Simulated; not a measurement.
Gas-phase electronic energies from the program, PBE0-D4/def2-TZVP geometries. CBS: MP2 limit from def2 TZ/QZ plus the TZ coupled-cluster correction, frozen cores. This one scheme is used for every species. Each species was taken in one conformer, which may not be the lowest.

Consider the formal exchange of groups at a C–B bond: `NB(O)CF` + `BC` → `CBCF` + `NBO`.

`NB(O)CF`:

Cartesian coordinates in Å:
```
N 0.488 0.866 0.959
B -0.173 0.313 -0.143
O -0.957 1.014 -1.023
C -0.028 -1.237 -0.431
F 0.786 -1.860 0.518
H 0.464 1.833 1.231
H 1.045 0.280 1.556
H -1.033 1.951 -0.833
H 0.410 -1.420 -1.419
H -1.002 -1.739 -0.415
```

`BC`:

Z-matrix (Å, degrees):
```
C
B 1 1.548
H 1 1.091 2 115.2
H 1 1.105 2 103.3 3 -114.8
H 1 1.091 2 115.2 3 130.4
H 2 1.199 1 120.9 3 -157.0
H 2 1.199 1 120.9 3 26.7
```

`CBCF`:

```xyz
10

C    -0.913    0.681   -0.765
B     0.466    0.072   -0.378
C     0.630   -0.704    0.961
F     1.897   -1.208    1.213
H    -1.232    0.276   -1.733
H    -1.718    0.528   -0.043
H    -0.801    1.758   -0.939
H     1.406    0.195   -1.110
H    -0.083   -1.543    0.991
H     0.347   -0.054    1.803
```

`NBO`:

Z-matrix (Å, degrees):
```
N
B 1 1.397
H 1 1.003 2 122.7
H 1 1.006 2 122.6 3 -180.0
O 2 1.371 1 118.7 3 -180.0
H 2 1.202 1 119.9 3 -0.0
H 5 0.957 2 112.5 1 -180.0
```

| species | MP2/def2-TZVPP energy (Eh) |
| --- | --- |
| `NB(O)CF` | -295.41352 |
| `BC` | -65.75548 |
| `CBCF` | -204.12008 |
| `NBO` | -157.05256 |

Question: Work out ΔE.

Answer: ΔE = (-204.12008) + (-157.05256) − (-295.41352) − (-65.75548) = -0.00364 Eh = -0.10 eV. CCSD(T)/CBS gives -0.10 eV.

Largest T1 diagnostic among the species: 0.012.

Wall times of runs on species here (7 to 10 atoms): PBE0-D4/def2-TZVPP single point (4 runs), 1.3 to 2.5 s each on 2 to 4 threads; PBE0-D4/def2-TZVP relaxation (4 runs), 12 to 24 s each on 2 to 4 threads; CCSD(T)/def2-TZVPP single point (4 runs), 7 s to 1.9 min each on 2 to 4 threads; PBE0-D4/def2-TZVP vibrational analysis (3 runs), 38 to 92 s each on 2 threads. They ran on AMD EPYC 7R43 or Intel Xeon Platinum 8559C (where recorded). Some hosts were shared with other jobs. The program was a development build.
